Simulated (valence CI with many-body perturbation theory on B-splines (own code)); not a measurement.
**Cf84+: E2, M1 decay**

Method: valence CI with perturbative core correlation (CI+MBPT): four valence electrons over a frozen Dirac-Fock core [Ne], a basis of 11 s, 11 p, 10 d, 8 f, 5 g, 2 h functions for each j, with the one-electron correlation potential Σ1, the two-electron term Σ2, the three-electron term Σ3, Breit, model QED; selected CI, second order for the rest, scaled by the run's own slope (own B-spline code, finite nucleus).

The last digits are not significant, and no measured levels were compared; by estimate large intervals hold to a few tenths of a per cent, small ones and those within an open d or f shell to about a per cent. Among the levels kept, up to 600 cm⁻¹ of a level comes from second order outside the variational space, and about a tenth of that is noise between levels of different J, which matters for small intervals.

Lines 1 to 22 of 22 in falling wavelength, among levels below 5467.3 eV, chosen from the decays that carry over 1 % of a level's rate. Wavelengths and rates use the calculated energies. Electric multipoles are in the length gauge, E1 and E2 with the static RPA response of the core. S is in atomic units (e²a₀⁴ for E2 and M2, e²a₀⁶ for E3), for M1 in squared Bohr magnetons. Weak lines are less certain than strong ones. Lines between different terms over intervals too small for the method are left out, as are lines whose strength nearly cancels.

Levels are named by their leading jj configuration (3d3/2^4 stands for four electrons in 3d with j = 3/2), which in mixed levels can hold well under half, so a name can repeat and another be missing. Letters in brackets count levels of one name in rising energy.

| λ vac (Å) | Upper | Lower | Type | A (s⁻¹) | S (a.u.) |
| --- | --- | --- | --- | --- | --- |
| 9.030 | (3s 3p1/2 3p3/2 3d5/2) J=4 [a] | (3s 3p1/2^2 3d5/2) J=3 | M1 | 1.34e+10 | 3.30e+00 |
| 8.878 | (3s 3p1/2 3p3/2 3d3/2) J=0 | (3s 3p1/2^2 3d3/2) J=1 | M1 | 1.37e+10 | 3.56e-01 |
| 8.859 | (3s 3p1/2 3p3/2 3d3/2) J=1 [a] | (3s 3p1/2^2 3d3/2) J=1 | M1 | 1.30e+10 | 1.00e+00 |
| 8.821 | (3s 3p1/2 3p3/2 3d5/2) J=5 | (3s 3p1/2^2 3d5/2) J=3 | E2 | 1.05e+09 | 5.51e-04 |
| 8.744 | (3s^2 3p3/2 3d5/2) J=4 | (3s^2 3p1/2 3d5/2) J=3 | M1 | 1.29e+10 | 2.87e+00 |
| 8.744 | (3s^2 3p3/2 3d5/2) J=4 | (3s^2 3p1/2 3d5/2) J=3 | E2 | 4.55e+08 | 1.87e-04 |
| 8.722 | (3s^2 3p3/2 3d5/2) J=4 | (3s^2 3p1/2 3d5/2) J=2 | E2 | 8.32e+08 | 3.37e-04 |
| 8.670 | (3s^2 3p1/2 3p3/2) J=1 | (3s^2 3p1/2^2) J=0 | M1 | 1.69e+10 | 1.22e+00 |
| 8.597 | (3s^2 3p1/2 3p3/2) J=2 | (3s^2 3p1/2^2) J=0 | E2 | 1.14e+09 | 2.39e-04 |
| 8.597 | (3s^2 3p3/2^2) J=2 | (3s^2 3p1/2 3p3/2) J=2 | M1 | 1.29e+10 | 1.52e+00 |
| 8.597 | (3s^2 3p3/2^2) J=2 | (3s^2 3p1/2 3p3/2) J=2 | E2 | 2.01e+09 | 4.21e-04 |
| 8.525 | (3s^2 3p3/2^2) J=2 | (3s^2 3p1/2 3p3/2) J=1 | M1 | 1.29e+10 | 1.49e+00 |
| 8.525 | (3s^2 3p3/2^2) J=2 | (3s^2 3p1/2 3p3/2) J=1 | E2 | 8.76e+08 | 1.76e-04 |
| 8.427 | (3s^2 3p3/2^2) J=0 | (3s^2 3p1/2 3p3/2) J=2 | E2 | 3.10e+09 | 1.18e-04 |
| 8.359 | (3s^2 3p3/2^2) J=0 | (3s^2 3p1/2 3p3/2) J=1 | M1 | 2.71e+10 | 5.86e-01 |
| 6.149 | (3s 3p1/2 3p3/2 3d3/2) J=4 | (3s^2 3p1/2 3p3/2) J=2 | E2 | 3.90e+09 | 2.75e-04 |
| 6.087 | (3s 3p1/2^2 3d3/2) J=2 | (3s^2 3p1/2^2) J=0 | E2 | 5.01e+09 | 1.87e-04 |
| 6.062 | (3p1/2^2 3d3/2^2) J=2 | (3s 3p1/2^2 3d3/2) J=2 | E2 | 1.00e+10 | 3.66e-04 |
| 6.028 | (3p1/2^2 3d3/2^2) J=2 | (3s 3p1/2^2 3d3/2) J=1 | E2 | 4.70e+09 | 1.67e-04 |
| 5.951 | (3p1/2^2 3d3/2^2) J=0 | (3s 3p1/2^2 3d3/2) J=2 | E2 | 1.58e+10 | 1.05e-04 |
| 5.260 | (3s 3p1/2 3d5/2^2) J=4 [b] | (3s^2 3p1/2 3d5/2) J=3 | E2 | 2.73e+10 | 8.84e-04 |
| 5.241 | (3s 3p1/2^2 3d5/2) J=2 | (3s^2 3p1/2^2) J=0 | E2 | 1.84e+10 | 3.25e-04 |

Timing: the calculation behind this needed 3.2 min on one thread of Intel Xeon Platinum 8175M (Skylake/Cascade Lake). The host was shared with other jobs.
